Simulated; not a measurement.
Stepwise reaction of `C[N](C)[Hf]([OH])([Cl])[N](C)C` with ammonia, as a gas-phase model of exchange steps in deposition or etching. ΔE in kJ/mol.

Calculated with an electronic-structure code (gas phase, PBE0-D4/def2-TZVP geometries, no zero-point term in ΔE). CBS: MP2 limit from def2 TZ/QZ plus the TZ coupled-cluster correction, frozen cores. This one scheme is used for every species. Functionals use def2-TZVPP. B3LYP here is the variant with VWN-RPA as its local correlation; programs differ in this. Elements past krypton have def2 core potentials. For Hf outer-core shells are correlated without core-valence functions, which leaves a few kJ/mol of doubt a bond. Each species was taken in one conformer, which may not be the lowest.

```
step                                                                     reaction  PBE-D4  B3LYP-D4  ωB97M-V  CCSD(T)/CBS
   2  `C[N](C)[Hf]([NH2])([OH])[Cl]` + NH₃ → `[NH2][Hf]([NH2])([OH])[Cl]` + `CNC`     8.2       5.5      3.3          8.3
```

Q: Give the row of step 1, `C[N](C)[Hf]([OH])([Cl])[N](C)C` + NH₃ → `C[N](C)[Hf]([NH2])([OH])[Cl]` + `CNC`. (An estimate is asked.)

A: Computed: 
| step | reaction | PBE-D4 | B3LYP-D4 | ωB97M-V | CCSD(T)/CBS |
| --- | --- | --- | --- | --- | --- |
| 1 | `C[N](C)[Hf]([OH])([Cl])[N](C)C` + NH₃ → `C[N](C)[Hf]([NH2])([OH])[Cl]` + `CNC` | 10.4 | 8.3 | 6.0 | 11.7 |

Q: By hand: ΔE of the 2 steps together at CCSD(T)/CBS.

A: (11.7) + (8.3) = 20.0 kJ/mol, or 10.0 kJ/mol a step.

In ΔE the steps differ by no more than 3.4 kJ/mol. All are uphill at CCSD(T)/CBS. PBE-D4 differs from CCSD(T)/CBS by -1.3 to -0.1 kJ/mol a step. Isolated molecules leave out the surface, adducts and barriers. Largest T1 diagnostic: 0.014.

Wall-clock times of runs on species here (4 to 22 atoms): PBE0-D4/def2-TZVPP single point (5 runs), 0.46 to 3.6 s each on 2 to 4 threads, plus one NVIDIA H100 GPU for 2 of the runs; PBE0-D4/def2-TZVP vibrational analysis (4 runs), 7.5 s to 3.7 min each on 2 to 4 threads, plus one NVIDIA H100 GPU for one of the runs. The processor was AMD EPYC 7R13 (where recorded). Some hosts and some GPUs were shared with other jobs. The program was a development build.
